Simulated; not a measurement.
Calculated with an electronic-structure code (gas phase, PBE0-D4/def2-TZVP geometries, no zero-point term in ΔE). CCSD(T)/CBS is the MP2 limit (def2-TZVPP, def2-QZVPP) plus CCSD(T) − MP2 in def2-TZVPP, frozen cores. This one scheme is used for every species. Functionals use def2-TZVPP. HSE06 is defined as in plane-wave codes. Triplets are unrestricted, without spin–orbit coupling. Each species was taken in one conformer, which may not be the lowest.

Reaction (formal loss of a carbene): `C=C[CH2][AlH][Cl]` → `C=[CH][AlH][Cl]` + `[CH2]` (triplet)

`C=C[CH2][AlH][Cl]`:

Cartesian coordinates in Å:
```
C 1.191 0.805 -0.026
C 0.639 -0.191 0.709
C -0.182 -1.280 0.174
Al -1.276 0.293 -0.348
Cl -1.388 0.661 -2.426
H 1.645 1.661 0.453
H 1.287 0.732 -1.106
H 0.605 -0.043 1.788
H -0.504 -2.017 0.901
H 0.186 -1.726 -0.749
H -2.201 1.104 0.630
```

`C=[CH][AlH][Cl]`:

Z-matrix (Å, degrees):
```
C
C 1 1.335
H 1 1.088 2 121.8
H 1 1.088 2 122.6 3 180.0
Al 2 1.929 1 121.5 3 0.1
H 2 1.090 1 117.1 3 -180.0
Cl 5 2.104 2 116.6 1 -0.2
H 5 1.576 2 125.7 1 179.8
```

`[CH2]` (triplet):

Cartesian coordinates in Å:
```
C 0.073 -0.266 0.000
H 0.733 0.344 -0.597
H -0.806 -0.078 0.597
```

CCSD(T)/CBS gives +439.2 kJ/mol.

(1) Another level gave +442.5 kJ/mol. Which?
A. HF/def2-TZVPP
B. HSE06/def2-TZVPP
C. revPBE/def2-TZVPP
D. BLYP/def2-TZVPP

Largest T1 diagnostic among the species: 0.011.

## Answers

(1) B. HSE06 442.5, revPBE 418.8, HF/def2-TZVPP 270.1, BLYP 410.3 kJ/mol.

Leaving LDA and LC-ωPBE aside and taking each functional with its dispersion term where it has one, the values, not all of them listed here, spread over 43.0 kJ/mol, from BHLYP-D4 to PBE-D4. LDA lies +89.3 kJ/mol from PBE without D4. At CCSD(T), def2-SVP lies −25.0 kJ/mol from the extrapolated value and def2-TZVPP −12.3 kJ/mol.

CCSD(T)/CBS has its own doubt, a few kJ/mol and more with outer-core shells, so smaller differences from it don't rank the levels.

Wall-clock times of runs on species here (3 to 11 atoms): LC-wPBE/def2-TZVPP single point (2 runs), 0.55 to 2.6 s each; PBE0-D4/def2-TZVPP single point (3 runs), 0.5 to 3.5 s each; MP2/def2-QZVPP single point (2 runs), 20 to 21 s each; PBE0-D4/def2-TZVP vibrational analysis (3 runs), 1.9 s to 2.5 min each. They ran on 2 to 4 threads of AMD EPYC 7B13 or AMD EPYC 7R13 (where recorded). Some hosts were shared, so the times are rough. The program was a development build.
